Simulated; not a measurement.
Breaking the Ga1–F4 bond in FGaH2 (SMILES [F][GaH2]) (multiplicity 1 held, fragments rigid). Energies count from the point at 1.770 Å.
Geometry at that point (charge 0, multiplicity 1):
```xyz
4

Ga    -0.153    -0.298     0.099
H      0.624    -1.058     1.213
H     -1.476    -0.603    -0.662
F      0.622     1.212    -0.403
```

| level | energy at R = 5.665 Å (eV) | cost |
|---|---|---|
| R-HF/cc-pVDZ | 8.441 | - |
| U-HF/cc-pVDZ | 4.032 | - |
| R-MP2/cc-pVDZ | 7.321 | - |
| U-MP2/cc-pVDZ | 5.772 | - |
| R-SCS-MP2/cc-pVDZ | 7.096 | - |
| U-SCS-MP2/cc-pVDZ | 5.631 | - |
| U-CCSD/cc-pVDZ | 5.406 | - |
| R-CCSD(T)/cc-pVDZ | -9.909 | - |
| U-CCSD(T)/cc-pVDZ | 5.468 | - |
| R-CCSDT/cc-pVDZ | 5.520 | - |
| R-CCSDT(Q)/cc-pVDZ | 4.950 | - |
| CASSCF(6,4)/cc-pVDZ | 4.656 | - |
| SC-NEVPT2 on CASSCF(6,4)/cc-pVDZ | 5.567 | ×1 |
| FIC-NEVPT4(SD) on CASSCF(6,4)/cc-pVDZ | 5.546 | ×1 |
| FIC-MRCISD on CASSCF(6,4)/cc-pVDZ | 5.371 | - |
| FIC-MRCISD+Q on CASSCF(6,4)/cc-pVDZ | 5.448 | ×1 |

The rows run from -9.909 (R-CCSD(T)/cc-pVDZ) to 8.441 eV (R-HF/cc-pVDZ). In cc-pVDZ the value moves R-HF 8.441, R-MP2 7.321, R-CCSD(T) -9.909, a shift of -18.349 from R-HF to R-CCSD(T). The negative R-CCSD(T) value is a failure of the method, not the bond's true energy: on a closed-shell reference at this stretched bond (T1 = 0.29) the perturbative triples correction becomes far too large and the curve turns over, whereas U-CCSD(T) gives 5.468 eV and FIC-MRCISD+Q 5.448 eV.

R- and RO- levels are restricted; in cc, def2 and unpolarised 6-31G sets they are followed outwards from rest. U- levels take the lowest unrestricted solution at each point, which mixes spins at long bonds. Active spaces are followed from a long bond inwards. Levels need not reach the same state.

Frozen-core correlation. Filled d and f shells under p-block atoms count as core.

Doubts at one or more of the structures used: a restricted determinant that unrestricted orbitals would lower (R-HF/cc-pVDZ, R-MP2/cc-pVDZ, R-SCS-MP2/cc-pVDZ, R-CCSD(T)/cc-pVDZ, R-CCSDT/cc-pVDZ, R-CCSDT(Q)/cc-pVDZ); a spin-contaminated determinant (U-HF/cc-pVDZ, U-MP2/cc-pVDZ, U-SCS-MP2/cc-pVDZ, U-CCSD/cc-pVDZ, U-CCSD(T)/cc-pVDZ); other coupled-cluster roots lie near (R-CCSD(T)/cc-pVDZ, R-CCSDT/cc-pVDZ, R-CCSDT(Q)/cc-pVDZ); T1 above 0.05 (R-CCSD(T)/cc-pVDZ, R-CCSDT/cc-pVDZ, R-CCSDT(Q)/cc-pVDZ); active orbitals that take no part (CASSCF(6,4)/cc-pVDZ, SC-NEVPT2 on CASSCF(6,4)/cc-pVDZ, FIC-NEVPT4(SD) on CASSCF(6,4)/cc-pVDZ, FIC-MRCISD on CASSCF(6,4)/cc-pVDZ, FIC-MRCISD+Q on CASSCF(6,4)/cc-pVDZ).

Run with Gaussian orbitals. Values without a source in brackets are computed.

Costs are rough ratios of core time to FIC-NEVPT4(SD) on CASSCF(6,4)/cc-pVDZ (about 5 s over the structures, on one shared machine); a dash marks a level with no comparable run of its own.
